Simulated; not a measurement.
Reactions of Cl$_{2}$F$_{2}$GeH$_{2}$SSi (`F[Si](F)(Cl)[S][GeH2][Cl]`).

Computed with an electronic-structure code on PBE0-D4/def2-TZVP structures; ΔE is electronic, products minus reactants. CCSD(T)/CBS adds triple-zeta CCSD(T) − MP2 to the extrapolated MP2 energy (def2 sets, frozen cores). This one scheme is used for every species. DFT in def2-TZVPP. For Ge outer-core shells are correlated without core-valence functions, which leaves a few kJ/mol of doubt a bond. Scalar relativity is left out up to krypton. One conformer a species, not always the lowest.

```json
{"reaction": "`F[Si](F)(Cl)[S][GeH2][Cl]` + `BC[SiH2]Cl` → `B[CH2][GeH2][Cl]` + `F[Si](F)(Cl)S[SiH2]Cl`", "MP2/CBS(def2) (eV)": "-0.05", "CCSD/CBS(def2) (eV)": "-0.03", "PBE-D4 (eV)": "0.00"}
{"reaction": "`F[Si](F)(Cl)[S][GeH2][Cl]` + `NC=O` → `N[C](=O)[GeH2][Cl]` + `F[Si](F)(S)Cl`", "MP2/CBS(def2) (eV)": "0.71", "CCSD/CBS(def2) (eV)": "0.66", "PBE-D4 (eV)": "0.62"}
{"reaction": "`F[Si](F)(Cl)[S][GeH2][Cl]` + CH₃NH₂ → `C[NH][GeH2][Cl]` + `F[Si](F)(S)Cl`", "MP2/CBS(def2) (eV)": "0.36", "CCSD/CBS(def2) (eV)": "0.32", "PBE-D4 (eV)": "0.41"}
{"reaction": "`F[Si](F)(Cl)[S][GeH2][Cl]` + GeH₄ → `F[Si](F)(Cl)[GeH3]` + `[SH][GeH2][Cl]`", "MP2/CBS(def2) (eV)": "0.62", "CCSD/CBS(def2) (eV)": "0.52", "PBE-D4 (eV)": "0.47"}
{"reaction": "`F[Si](F)(Cl)[S][GeH2][Cl]` + CH₃SH → `S[CH2][GeH2][Cl]` + `F[Si](F)(S)Cl`", "MP2/CBS(def2) (eV)": "0.62", "CCSD/CBS(def2) (eV)": "0.59", "PBE-D4 (eV)": "0.66"}
```

**Question.** Give the CCSD(T)/CBS values in the same order. (An estimate is asked.)

**Answer.** Computed: -0.04, 0.66, 0.33, 0.54, 0.60 eV.

Largest T1 diagnostic: 0.016, for `NC=O`.

Wall times of runs on species here (5 to 10 atoms): PBE-D4/def2-TZVPP single point (14 runs), 0.35 to 6.5 s each on 2 to 4 threads, plus one NVIDIA H100 GPU for 2 of the runs; PBE0-D4/def2-TZVP vibrational analysis (11 runs), 7 s to 11 min each on 2 to 4 threads. They ran on various AMD EPYC, Arm Neoverse and Intel Xeon processors (where recorded). Some hosts and some GPUs were shared, and the program was a development build.
